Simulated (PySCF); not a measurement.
A side-by-side comparison of computed properties.

First species: C₂H₁₂O₂SSi₃.
Numbering: `[CH3:1][S:2](=[O:3])(=[O:4])[C:5]([SiH3:6])([SiH3:7])[SiH3:8]` (hydrogens: H9, H10, H11 on C1; H12, H13, H14 on Si6; H15, H16, H17 on Si7; H18, H19, H20 on Si8)

Geometry (PBE0-D3(BJ)/def2-SVP, Å), atoms numbered from 1 in this order:
```
atom  x, y, z in Å
C1     2.3217   -0.6928    0.3512
S2     1.2928    0.3986   -0.6132
O3     1.3775   -0.0535   -2.0042
O4     1.6703    1.7692   -0.2645
C5    -0.3961    0.1384   -0.0834
Si6   -1.3526    1.7056   -0.6468
Si7   -0.6131    0.0051    1.7986
Si8   -1.1081   -1.3774   -0.9941
H9     1.9984   -1.7314    0.2084
H10    2.2999   -0.3941    1.4070
H11    3.3295   -0.5474   -0.0607
H12   -2.7867    1.2871   -0.7080
H13   -1.2040    2.7910    0.3624
H14   -0.8959    2.1338   -1.9948
H15   -0.2333   -1.3637    2.2651
H16   -2.0521    0.2494    2.1071
H17    0.2385    1.0198    2.4830
H18   -1.4275   -1.0526   -2.4099
H19   -0.1480   -2.5158   -0.9039
H20   -2.3625   -1.7561   -0.2729
```

Second species: OsCp(CO)2(SiH3), C₇H₈O₂OsSi (singlet state).
SMILES: `[O+]#[C-]->[Os+]1234([SiH3])(<-[C-]#[O+])<-[cH]5[cH]->1[cH]->2[cH-]->3[cH]->45`

Levels: CAM-B3LYP/def2-SVPD for HOMO energy, LUMO energy, HOMO–LUMO gap and static isotropic polarisability; TDDFT CAM-B3LYP/def2-SVPD for lowest singlet excitation; TDA CAM-B3LYP/def2-SVPD for lowest triplet excitation (Tamm–Dancoff). Geometries: PBE0-D3(BJ)/def2-SVP. Each species is one conformer at its optimised geometry, gas phase (atoms past krypton carry core potentials, spin–orbit coupling is left out); the electronic structure was computed with PySCF and density fitting.

The conformers computed, where there is a choice (atom-mapped SMILES and torsion angles):
- `[CH3:1][S:2](=[O:3])(=[O:4])[C:5]([SiH3:6])([SiH3:7])[SiH3:8]`: C1–S2–C5–Si6 160°

```
                                property  column X  column Y
                             HOMO energy  -9.89 eV  -8.04 eV
                             LUMO energy   0.70 eV   0.18 eV
                           HOMO–LUMO gap  10.59 eV   8.22 eV
               lowest singlet excitation   7.77 eV   4.52 eV
lowest triplet excitation (Tamm–Dancoff)   7.40 eV   4.29 eV
         static isotropic polarisability  128.8 au  142.9 au
```

Task: Which column belongs to which species?

Result: Column X is the first species and column Y the second. The first has 20 atoms and 98 electrons, the second 19 and 156.

Task: How does each property change from the first species to the second?

Result: HOMO energy +1.85 eV; LUMO energy -0.52 eV; HOMO–LUMO gap -2.37 eV; lowest singlet excitation -3.25 eV; lowest triplet excitation (Tamm–Dancoff) -3.11 eV; static isotropic polarisability +14.1 au.

On the first: S1 lies 2.82 eV below the HOMO–LUMO gap. The vertical singlet–triplet gap S1 − T1 is 0.37 eV (TDDFT singlet less Tamm–Dancoff triplet).

On the second: The principal polarisabilities are 133.0, 134.8 and 161.0 au; their mean is the isotropic value. The vertical singlet–triplet gap S1 − T1 is 0.23 eV (TDDFT singlet less Tamm–Dancoff triplet; S1: HOMO→LUMO, weight 0.89; T1: HOMO→LUMO, weight 0.85). Atoms past krypton carry effective core potentials; spin–orbit coupling is left out.

Time and hardware: of two timed runs behind this (TDDFT CAM-B3LYP/def2-SVPD; inputs of 19 to 20 atoms), the shorter needed 4.1 min of wall time and the longer 23 min, on one thread of Arm Neoverse N1 or Arm Neoverse V1. The hosts were shared with other jobs.
